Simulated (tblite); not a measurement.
Question: What does the GFN2-xTB structure of `C=C[SiH2]S[C@H](C)C=O` look like in three dimensions?

Answer: 
```
atom  x, y, z in Å
C1    -2.4323   -0.1592    0.9501
C2    -2.2170   -0.5500   -0.2985
Si3   -0.8633   -1.7523   -0.8046
S4     0.8267   -0.5691   -1.5062
C5     0.9723    0.6719   -0.1440
C6     1.8996    1.7968   -0.5499
C7     1.5047   -0.2419    0.9061
O8     0.8264   -0.8370    1.7050
H9    -3.2048    0.5503    1.2079
H10   -1.8395   -0.5330    1.7693
H11   -2.8356   -0.1376   -1.0889
H12   -0.3913   -2.6002    0.2784
H13   -1.2000   -2.4775   -2.0221
H14   -0.0329    1.0250    0.0948
H15    1.9999    2.5075    0.2685
H16    1.5012    2.3127   -1.4198
H17    2.8816    1.4037   -0.8031
H18    2.5956   -0.4040    0.8387
```

Any rigid rotation of these coordinates is as good. Atoms count from 1 in this order. Si3 (SiH2 silicon) is distorted tetrahedral (angles from 100.4° to 114.0°). The 3 C–C bonds span 1.326 Å (C1=C2, drawn double) to 1.513 Å (C5–C6, drawn single), a spread of 0.187 Å. Of the pairs four or more bonds apart, Si3···O8 is among the closest relative to their van der Waals radii: 3.16 Å, 87 % of the sum of Bondi's values.

Bonds between heavy atoms (Å): C1=C2 1.326, C2–Si3 1.880, Si3–S4 2.179, S4–C5 1.848, C5–C6 1.513, C5–C7 1.490, C7=O8 1.205.

Structure optimised with GFN2-xTB, isolated species.

Point group: C1 (no symmetry element, even within 0.4 Å). Its GFN2-xTB frequencies are all real (lowest 48 cm⁻¹). One conformer, not necessarily the lowest (C1–C2–Si3–S4 -97°, C2–Si3–S4–C5 48°, Si3–S4–C5–C6 -168°, S4–C5–C7–O8 -92°).

These are computed values.

Wall times with 18 atoms in the input: GFN2-xTB geometry optimisation, 1.2 s; GFN2-xTB harmonic vibrations run, 1.3 s. They ran on one thread of Arm Neoverse N1. Each time covers all that its run computed. The hosts were shared, so the times are rough.
